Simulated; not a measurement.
Calculated with an electronic-structure code (gas phase, PBE0-D4/def2-TZVP geometries, no zero-point term in ΔE). CCSD(T)/CBS is the MP2 limit (def2-TZVPP, def2-QZVPP) plus CCSD(T) − MP2 in def2-TZVPP, frozen cores. Functionals use def2-TZVPP. One conformer a species, not always the lowest.

`CBNC[SiH3]` + `CC[SiH2][SiH2]F` → `CB[SiH2]CC` + `F[SiH2]NC[SiH3]`  (redistribution)

`CBNC[SiH3]`:

Z-matrix (Å, degrees):
```
C
B 1 1.568
H 1 1.095 2 110.5
H 1 1.096 2 110.4 3 -116.4
H 1 1.094 2 114.3 3 121.9
N 2 1.391 1 121.7 3 -122.0
H 2 1.203 1 121.4 3 57.9
C 6 1.451 2 127.1 1 -178.3
H 6 1.010 2 119.0 1 -0.9
Si 8 1.890 6 112.0 2 114.0
H 8 1.093 6 108.3 2 -6.1
H 8 1.097 6 111.1 2 -122.7
H 10 1.486 8 110.0 6 -63.7
H 10 1.489 8 109.1 6 55.3
H 10 1.489 8 110.7 6 175.0
```

`CC[SiH2][SiH2]F`:

```xyz
14

C     2.027   -1.130    0.150
C     0.729   -0.628   -0.477
Si   -0.276    0.476    0.668
Si   -2.267    1.203   -0.333
F    -3.140   -0.073   -0.783
H     1.832   -1.713    1.054
H     2.582   -1.769   -0.542
H     2.681   -0.302    0.431
H     0.938   -0.066   -1.394
H     0.096   -1.469   -0.775
H     0.503    1.696    1.034
H    -0.598   -0.246    1.932
H    -2.004    2.008   -1.557
H    -3.102    2.014    0.593
```

`CB[SiH2]CC`:

Cartesian coordinates in Å:
```
C -0.227 -0.581 2.192
B -0.344 0.834 1.559
Si -0.630 1.197 -0.407
C -0.271 -0.271 -1.533
C 1.201 -0.673 -1.533
H 0.442 -0.621 3.056
H -1.232 -0.768 2.608
H -0.008 -1.406 1.512
H -0.354 1.775 2.307
H -2.058 1.621 -0.566
H 0.206 2.358 -0.842
H -0.598 -0.026 -2.548
H -0.895 -1.112 -1.210
H 1.387 -1.534 -2.180
H 1.835 0.145 -1.886
H 1.547 -0.939 -0.530
```

`F[SiH2]NC[SiH3]`:

Cartesian coordinates in Å:
```
F -2.281 1.412 -0.575
Si -0.844 1.640 0.102
N -0.318 0.368 1.092
C 0.157 -0.945 0.690
Si 0.956 -1.079 -1.018
H 0.099 1.799 -1.027
H -0.970 2.839 0.961
H -0.599 0.404 2.061
H -0.643 -1.699 0.718
H 0.925 -1.293 1.393
H 2.142 -0.193 -1.138
H 1.384 -2.497 -1.158
H -0.008 -0.758 -2.102
```

| level | ΔE (kcal/mol) |
| --- | --- |
| r2SCAN-D4 | 24.1 |
| r2SCAN | 24.3 |

What does CCSD(T)/CBS give? (Estimate.)

The calculation gave: +22.7 kcal/mol. The listed levels differ from it by 1.4, 1.6 kcal/mol.

Largest T1 diagnostic among the species: 0.012.

From PBE to PBE0 (25 % exact exchange), in def2-TZVPP and without D4, ΔE moves by −1.3 kcal/mol. The D4 term adds −1.7 kcal/mol with B3LYP and −0.9 kcal/mol with PBE0; it sums over pairs of atoms, weighted by their polarisabilities, and B3LYP, whose exchange is more repulsive, gets the larger term.

B3LYP here is the variant with VWN-RPA as its local correlation; programs differ in this.

CCSD(T)/CBS has its own doubt, a few kJ/mol and more with outer-core shells, so smaller differences from it don't rank the levels.

Wall times of runs on species here (13 to 16 atoms): PBE0-D4/def2-TZVPP single point (4 runs), 2.2 to 4.4 s each; r2SCAN-D4/def2-TZVPP single point (4 runs), 3 to 6.5 s each; PBE0-D4/def2-TZVP relaxation (4 runs), 19 to 45 s each; MP2/def2-QZVPP single point (4 runs), 23 to 36 s each; CCSD(T)/def2-TZVPP single point (4 runs), 86 s to 15 min each. They ran on 4 threads of various Arm Neoverse and Intel Xeon processors. The hosts were shared with other jobs. The program was a development build.
